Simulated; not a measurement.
Cf V, configuration [Rn] 5f8. All-electron calculation, Dirac Kohn-Sham, PBEsol, spin-unpolarised, spherical densities, finite nucleus; open shells are shared between the two j in proportion to 2j + 1; Fermi nuclear charge, rms radius 5.84 fm (estimated from 0.836 A^(1/3) + 0.57 fm). Program: a radial shooting solver on a logarithmic mesh with Libxc functionals.

Unscreened Slater integrals over Kohn-Sham orbitals (cm^-1). Large and small components are both included.

integral          value
F0(5f7/2,5f7/2)  181820
F2(5f7/2,5f7/2)   90929
F4(5f7/2,5f7/2)   59558
F6(5f7/2,5f7/2)   43793
F0(5f7/2,5f5/2)  183950
F2(5f7/2,5f5/2)   92001
F4(5f7/2,5f5/2)   60281
G2(5f7/2,5f5/2)   91859
G4(5f7/2,5f5/2)   60205
G6(5f7/2,5f5/2)   44282
F0(5f7/2,6p3/2)  139910
F2(5f7/2,6p3/2)   60474
G2(5f7/2,6p3/2)   36738
G4(5f7/2,6p3/2)   27732
F0(5f7/2,6p1/2)  155110
G4(5f7/2,6p1/2)   38279
F0(5f5/2,5f5/2)  186150
F2(5f5/2,5f5/2)   93176
F4(5f5/2,5f5/2)   61091
F0(5f5/2,6p3/2)  140730
F2(5f5/2,6p3/2)   59850
G2(5f5/2,6p3/2)   35154
G4(5f5/2,6p3/2)   26722
F0(5f5/2,6p1/2)  156270
G2(5f5/2,6p1/2)   50823
F0(6p3/2,6p3/2)  122480
F2(6p3/2,6p3/2)   67466
F0(6p3/2,6p1/2)  130490
G2(6p3/2,6p1/2)   66373
F0(6p1/2,6p1/2)  141260

Time and hardware: the run behind this took 0.26 s (wall time) on one thread (processor not recorded).
